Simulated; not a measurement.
Input:

Input:
```yaml
crystal:
  periodic: [false, false, false]
  atoms:
    - {symbol: Al, position_ang: [0.62123616, 0.48910838, 0.56563493]}
    - {symbol: Br, position_ang: [-0.25661372, 1.46930841, -1.29898749]}
    - {symbol: Br, position_ang: [0.02586886, -1.65097724, 1.08889452]}
basis:
  gaussian:
    orbitals: def2-SVPD
magnetization: {spin_polarized: true, initial_magnetization: 1}
correlation: {method: ccsd_t, electrons: outside_noble_gas}
output: {forces: true}
```

### Question
Predict the final energy.

### Answer
-5386.49249 Eh (CCSD(T)/def2-SVPD). The basis has 106 functions.

It need not be the lowest isomer of its formula.
